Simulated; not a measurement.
Computed with an electronic-structure code on PBE0-D4/def2-TZVP structures; ΔE is electronic, products minus reactants. CBS: MP2 limit from def2 TZ/QZ plus the TZ coupled-cluster correction, frozen cores. This one scheme is used for every species. DFT in def2-TZVPP. Scalar relativity is left out up to krypton. One conformer a species, not always the lowest.

Consider the ligand exchange at a Zn–S bond: `C[CH2][Zn][SH]` + NH₃ → `C[CH2][Zn][NH2]` + H₂S.

`C[CH2][Zn][SH]`:

```xyz
10

C     0.187   -0.020   -1.464
C     0.915    0.180   -0.136
Zn   -0.208    0.019    1.448
S    -1.446   -0.156    3.234
H    -0.613    0.711   -1.608
H     0.870    0.082   -2.314
H    -0.267   -1.011   -1.538
H     1.729   -0.545   -0.036
H     1.385    1.168   -0.105
H    -2.552   -0.427    2.518
```

NH₃:

```xyz
4

N     0.263   -0.020   -0.099
H    -0.102   -0.922    0.179
H     0.212    0.584    0.712
H    -0.372    0.358   -0.791
```

`C[CH2][Zn][NH2]`:

Cartesian coordinates in Å:
```
C -1.650 0.030 0.773
C -0.335 -0.743 0.707
Zn 1.010 -0.007 -0.482
N 2.346 0.594 -1.567
H -2.139 0.090 -0.203
H -2.362 -0.439 1.461
H -1.503 1.058 1.117
H -0.521 -1.777 0.395
H 0.111 -0.816 1.705
H 2.816 1.458 -1.339
H 2.226 0.553 -2.568
```

H₂S:

Z-matrix (Å, degrees):
```
S
H 1 1.341
H 1 1.341 2 92.3
```

(1) Is it downhill or uphill in electronic energy at CCSD(T)/CBS, and by how much? (An estimate is asked.)

(2) What do these levels give: BHLYP-D4, ωB97X-V, ωB97M-V, B2PLYP, PBE, MP2/def2-QZVPP? (An estimate is asked.)

Largest T1 diagnostic among the species: 0.014.

Results:

(1) The calculation gave: Uphill: ΔE = +85.1 kJ/mol.

(2) The calculation gave: BHLYP-D4 89.8, ωB97X-V 82.6, ωB97M-V 84.5, B2PLYP 81.7, PBE 83.7, MP2/def2-QZVPP 82.2 kJ/mol.

Leaving LDA and LC-ωPBE aside and taking each functional with its dispersion term where it has one, the values, not all of them listed here, spread over 11.3 kJ/mol, from BLYP-D4 to r2SCAN0-D4. LDA lies −6.4 kJ/mol from PBE without D4. From PBE to PBE0 (25 % exact exchange), in def2-TZVPP and without D4, ΔE moves by +5.4 kJ/mol.

Wall times of runs on species here (3 to 11 atoms): CCSD(T)/def2-TZVPP single point (2 runs), 0.3 to 1.6 s each on 2 threads; PBE0-D4/def2-TZVPP single point (4 runs), 0.25 to 7.5 s each on 2 to 4 threads; r2SCAN0-D4/def2-TZVPP single point (4 runs), 0.55 to 11 s each on 2 to 4 threads; B97M-V/def2-TZVPP single point (4 runs), 0.55 to 16 s each on 2 to 4 threads; CCSD(T)/def2-QZVPP single point (2 runs), 8 to 10 s each on 2 threads; PBE0-D4/def2-TZVP vibrational analysis (4 runs), 2.9 s to 7.7 min each on 2 to 4 threads. They ran on AMD EPYC 7R13 or Arm Neoverse V1 (where recorded). Some hosts were shared, and the program was a development build.
